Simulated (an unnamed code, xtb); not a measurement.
# Ranking isomers of CH4BrGeNSi

4 gas-phase structures of CH4BrGeNSi, from a drawn sample of its isomers (lower ones may exist). Each was relaxed with GFN2-xTB:

A. `N#[C][Ge@@H]([SiH3])[Br]`, a singlet
B. `N#[C][GeH2][SiH2]Br`, a singlet
C. `N#C[Si@@H]([GeH3])Br`, a singlet
D. `N#C[SiH2][GeH2][Br]`, a singlet

Make a reasoned guess at their ranking by r2SCAN-D4/def2-SVP single-point energy.

Calculated order at r2SCAN-D4/def2-SVP: C (0.0), D (9.4), B (15.4), A (21.9) kJ/mol.

Energies above the lowest of each column, in kJ/mol; the last columns are at PBE0-D3(BJ)/def2-SVP geometries:

```tsv
structure	GFN2-xTB	HF/STO-3G	r2SCAN-D4/def2-SVP	PBE0-D3(BJ)/def2-SVP	CCSD(T)/def2-SVP + ΔMP2/def2-TZVPP
C	55.9	0.0	0.0	0.0	0.0
D	16.7	10.0	9.4	8.7	9.2
B	28.4	5.0	15.4	14.6	10.2
A	0.0	15.0	21.9	23.1	18.7
```

CCSD(T)/def2-SVP + ΔMP2/def2-TZVPP puts C lowest; GFN2-xTB picks A. Flexible structures stand in one conformer each, not always the lowest. ΔMP2 is the change of the MP2 energy from the smaller to the larger basis.

Over these structures GFN2-xTB departs from r2SCAN-D4/def2-SVP by 21.2 kJ/mol on average once a common shift is removed. The r2SCAN-D4/def2-SVP energy: about 2.6 s on a shared host (unnamed code).

Hardware used for the timed runs behind this: 2 threads of Intel Xeon Platinum 8259CL (Skylake/Cascade Lake). The machines were shared, and the unnamed code was a development build.
